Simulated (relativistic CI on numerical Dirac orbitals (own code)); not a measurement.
# Rn LVIII: computed level list

Calculated at this level of theory: Dirac-Coulomb-Breit CI, orbitals from a KLI potential per configuration, QED by a radiative potential, unscaled Slater integrals (own radial code, finite nucleus).

Configurations in the expansion (outside the closed core [Ar]): 3d¹⁰4s, 3d¹⁰4p, 3d¹⁰4d, 3d¹⁰4f, 3d¹⁰5s, 3d¹⁰5p, 3d¹⁰5d, 3d¹⁰5f, 3d¹⁰5g, 3d⁹4p², 3d¹⁰6s, 3d⁹4s², 3d⁸4s4p², 3d¹⁰6p, 3d⁹4p4d, 3d¹⁰6d. Levels of other configurations are missing.

The lowest level is 3d¹⁰4s ²S1/2, with 100 % of that term; Hund's rules for 3d¹⁰4s give ²S with J = 1/2, in agreement.

```csv
No.,Configuration,Term,J,E (Ry),%,Lifetime (s)
1,3d¹⁰4s,²S,1/2,0.000,100,
2,3d¹⁰4p,²P°,1/2,9.484,100,1.36e-11
3,3d¹⁰4p,²P°,3/2,26.009,100,6.22e-13
4,3d¹⁰4d,²D,3/2,40.056,100,4.01e-13
5,3d¹⁰4d,²D,5/2,43.514,100,1.70e-12
6,3d¹⁰4f,²F°,5/2,58.347,100,2.02e-12
7,3d¹⁰4f,²F°,7/2,59.334,100,3.02e-12
8,3d¹⁰5s,²S,1/2,110.356,100,4.22e-14
9,3d¹⁰5p,²P°,1/2,114.994,100,4.73e-14
10,3d¹⁰5p,²P°,3/2,122.839,100,9.17e-14
11,3d¹⁰5d,²D,3/2,129.602,100,7.35e-14
12,3d¹⁰5d,²D,5/2,131.293,100,5.93e-14
13,3d¹⁰5f,²F°,5/2,137.921,100,3.36e-14
14,3d¹⁰5f,²F°,7/2,138.479,100,3.33e-14
15,3d¹⁰5g,²G,7/2,142.045,100,1.84e-14
16,3d¹⁰5g,²G,9/2,142.285,100,1.86e-14
17,3d¹⁰6s,²S,1/2,165.780,100,4.74e-14
18,3d⁹4s²,²D,5/2,167.626,99,5.84e-11
19,3d¹⁰6p,²P°,1/2,168.367,100,5.11e-14
20,3d¹⁰6p,²P°,3/2,172.710,100,9.21e-14
21,3d¹⁰6d,²D,3/2,176.476,100,7.37e-14
22,3d¹⁰6d,²D,5/2,177.431,100,6.13e-14
23,3d⁹4s²,²D,3/2,177.668,99,2.19e-11
24,3d⁹4p²(1S),²D,5/2,186.624,36,
25,3d⁹4p²(1S),²D,3/2,196.781,41,
26,3d⁹4p²(3P),⁴D,7/2,202.513,47,
27,3d⁹4p²(3P),²D,3/2,202.778,33,
28,3d⁹4p²(3P),²F,5/2,202.852,45,
29,3d⁹4p²(1D),²G,9/2,202.972,65,
30,3d⁹4p²(1D),²P,3/2,203.182,52,
31,3d⁹4p²(1D),²D,5/2,203.228,61,
32,3d⁹4p²(1D),²P,1/2,203.233,50,
33,3d⁹4p²(1D),²F,7/2,203.366,71,
34,3d⁹4p²(3P),⁴D,1/2,212.398,81,
35,3d⁹4p²(3P),⁴F,3/2,212.771,43,
36,3d⁹4p²(3P),⁴F,5/2,212.826,55,
37,3d⁹4p²(1D),²G,7/2,213.054,60,
38,3d⁹4p²(1D),²P,1/2,213.229,44,
39,3d⁹4p²(1D),²F,5/2,213.415,52,
40,3d⁹4p²(1D),²D,3/2,213.475,42,
41,3d⁹4p4d,⁴P°,1/2,215.409,60,
42,3d⁹4p4d,⁴D°,3/2,215.663,36,
43,3d⁹4p4d,²H°,9/2,215.777,40,
44,3d⁹4p4d,⁴F°,5/2,215.975,32,
45,3d⁹4p4d,⁴G°,7/2,216.040,28,
46,3d⁹4p4d,²P°,3/2,217.319,31,
47,3d⁹4p4d,²F°,7/2,217.423,35,
48,3d⁹4p4d,²D°,5/2,217.666,31,
49,3d⁹4p²(3P),⁴F,9/2,219.543,65,
50,3d⁹4p²(1D),²F,7/2,219.555,54,
51,3d⁹4p²(3P),²P,1/2,219.672,69,
52,3d⁹4p²(3P),²D,5/2,219.896,63,
53,3d⁹4p²(3P),²P,3/2,219.952,49,
54,3d⁹4p4d,²P°,1/2,219.954,48,
55,3d⁹4p4d,⁴F°,9/2,219.971,58,
56,3d⁹4p4d,²D°,3/2,220.013,51,
57,3d⁹4p4d,²H°,11/2,220.194,39,
58,3d⁹4p4d,²D°,5/2,220.386,31,
59,3d⁹4p4d,²F°,7/2,220.492,31,
60,3d⁹4p4d,²D°,3/2,220.539,29,
61,3d⁹4p4d,⁴D°,7/2,220.565,29,
62,3d⁹4p4d,²F°,5/2,220.638,38,
63,3d⁹4p4d,²G°,9/2,220.708,35,
64,3d⁹4p²(1S),²D,5/2,220.742,66,
65,3d⁹4p4d,⁴D°,1/2,222.465,49,
66,3d⁹4p4d,⁴H°,7/2,225.674,60,
67,3d⁹4p4d,²D°,3/2,225.994,44,
68,3d⁹4p4d,⁴G°,5/2,226.302,46,
69,3d⁹4p4d,²P°,1/2,226.829,49,
70,3d⁹4p4d,²F°,5/2,227.541,39,
```

Energies count from the lowest computed level; ° marks odd parity; lifetimes are radiative, by E1, M1, E2, M2 decay to levels of this space only; some are left blank where a channel outside the calculation adds to the decay or the decay crosses a small, uncertain gap. Percentages are summed over parent terms; the parents shown are those of the largest component, closed shells are left out there.

The mean weight of the leading LS term, summed over parents, in these 70 levels is 64 %, and that of the leading jj configuration (from the same eigenvectors) 99 %, so jj coupling describes them better and the LS labels are nominal.

At this charge energies of transitions that change n are usually good to better than 1 %, and those within a shell (Δn = 0) to a few per cent.

LS names give the leading component of a level, which can be under half, so a name can repeat, a term be missing and a line seem to break the LS rules.

The run behind this needed 0.83 s on one thread (processor not recorded).
